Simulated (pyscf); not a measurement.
**Group migration: F–SiH•–SiH₂–F (SMILES F[SiH][SiH2]F) → F–SiH(F)–SiH₂• (SMILES F[SiH](F)[SiH2])**

Gas phase, doublet surface, charge 0. Bonds broken: F1–Si5. Bonds formed: F1–Si2. PySCF, gas phase, ωB97X-D3(BJ)/def2-SVP geometries.

Transition state (Å):

```xyz
7

F     -0.9278    -0.5293     0.5225
Si    -1.7374     1.0544    -0.3900
F     -0.9824     0.8911    -1.8287
H     -2.9956     0.2301    -0.5672
Si     0.1227     0.7583     1.1718
H     -0.2058     0.7469     2.6294
H      1.4794     0.1482     1.0029
```

One imaginary mode, 244i cm⁻¹; descent along it reached the two sides named.

```
bond    change  reactant side (Å)  saddle  product side
------  ------  -----------------  ------  ------------
F1–Si5  breaks              1.633   1.784           3.3
F1–Si2   forms                3.3   1.999         1.623
```

Electronic energies relative to one relaxed conformer of the reactant (eV); the conformer reached by descent from the saddle lies slightly lower at ωB97X-D3(BJ)/def2-TZVP, so barriers from it are slightly higher at that level:

| level | barrier | reaction energy | reverse barrier |
|---|---|---|---|
| ωB97X-D3(BJ)/def2-TZVP | 1.61 | -0.40 | 2.01 |
| PBE/def2-TZVP | 1.29 | -0.39 | 1.68 |
| r²SCAN/def2-TZVP | 1.42 | -0.45 | 1.87 |
| B3LYP-D3(BJ)/def2-TZVP | 1.46 | -0.38 | 1.84 |
| PBE0-D3(BJ)/def2-TZVP | 1.47 | -0.42 | 1.89 |
| M06-2X/def2-TZVP | 1.50 | -0.44 | 1.94 |
| ωB97M-D3(BJ)/def2-TZVP | 1.41 | -0.42 | 1.83 |
| HF/def2-TZVP | 1.96 | -0.40 | 2.37 |

With ωB97M-D3(BJ)/def2-TZVP energies and thermal terms (ideal gas, 1 atm, RRHO with modes under 100 cm⁻¹ raised to 100, one conformer, R ln 2 for chiral ones without a mode under 150 cm⁻¹), in eV:

```json
[
 {"T (K)": "298", "ΔH‡": "1.34", "ΔG‡": "1.37", "ΔH": "-0.44", "ΔG": "-0.44"},
 {"T (K)": "600", "ΔH‡": "1.33", "ΔG‡": "1.40", "ΔH": "-0.43", "ΔG": "-0.45"},
 {"T (K)": "900", "ΔH‡": "1.31", "ΔG‡": "1.44", "ΔH": "-0.43", "ΔG": "-0.46"},
 {"T (K)": "1200", "ΔH‡": "1.29", "ΔG‡": "1.48", "ΔH": "-0.43", "ΔG": "-0.47"}
]
```

This is the saddle that the search found; another between the same sides may lie lower.
